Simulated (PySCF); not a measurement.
Compound: C₆H₁₄Si.
Structure used (GFN2-xTB), in Å, numbered top down from 1:
```xyz
21
C6H14Si angstrom
C      1.7799   -1.2912   -0.7223
C      1.7516   -0.1198   -0.1009
C      2.9964    0.4664    0.4918
Si     0.1974    0.9430    0.0677
C     -1.3900   -0.0620   -0.2672
C     -1.6148   -1.1285    0.8026
C     -2.6048    0.8569   -0.3504
H      2.6886   -1.8682   -0.8213
H      0.8993   -1.7290   -1.1613
H      3.1842    1.4490    0.0619
H      2.8722    0.5991    1.5652
H      3.8618   -0.1693    0.3150
H      0.1383    1.4960    1.4305
H      0.2850    2.0626   -0.8840
H     -1.2959   -0.5691   -1.2334
H     -1.7578   -0.6642    1.7765
H     -0.7627   -1.8016    0.8688
H     -2.5017   -1.7208    0.5776
H     -2.7451    1.3894    0.5879
H     -3.5100    0.2852   -0.5546
H     -2.4809    1.5930   -1.1413
```

The closed-shell SCF was solved with PySCF and density fitting under several settings on one GFN2-xTB geometry (grid level 2 and gas phase unless stated).

```json
{"settings": "wB97X-D/IGLO-II, IEF-PCM chloroform, grid level 1, fitting basis def2-universal-jkfit", "basis functions": "251", "SCF cycles": "10", "E (Eh)": "-526.5109", "HOMO (eV)": "-9.24", "LUMO (eV)": "1.79", "dipole (D)": "0.48"}
{"settings": "LC-wPBE/MINI, IEF-PCM dimethylsulfoxide, energy threshold 1e-06 Eh", "basis functions": "53", "SCF cycles": "6", "E (Eh)": "-522.7416", "HOMO (eV)": "-12.21", "LUMO (eV)": "1.18", "dipole (D)": "0.52"}
```

Task: Estimate the rows for these settings: (1) WP04/ANO-RCC-VDZP; (2) PBE/def2-SVPD.

Result: 
```csv
settings,basis functions,SCF cycles,E (Eh),HOMO (eV),LUMO (eV),dipole (D)
WP04/ANO-RCC-VDZP,172,15,-536.1234,-8.34,-1.87,0.38
PBE/def2-SVPD,256,15,-525.7947,-6.36,-1.09,0.39
```

Task: Over all rows, what range does the HOMO–LUMO gap span?

Result: From 5.27 eV (PBE/def2-SVPD) to 13.39 eV (LC-wPBE/MINI, IEF-PCM dimethylsulfoxide, energy threshold 1e-06 Eh). The functional of the narrowest has no exact exchange, that of the widest range-separated exact exchange.

wB97X-D ran without the empirical dispersion term, which would shift the total energy alone. Cycle counts include a coarse-grid stage where the run had one. WP04 was designed for NMR shieldings or shifts; total energies of different functionals aren't comparable. ANO-RCC sets were contracted for a scalar-relativistic Hamiltonian, but ran non-relativistically here. Geometry: GFN2-xTB, one conformer.

Time and hardware: 4 timed runs behind this (inputs of 21 atoms) needed 34 s to 2.9 min of wall time each, on one thread (processor not recorded). For example: LC-wPBE/MINI indirect spin-spin coupling, 34 s; wB97X-D/IGLO-II NMR shielding, 1.7 min; WP04/ANO-RCC-VDZP NMR shielding, 2.9 min. Each time covers all that its run computed.
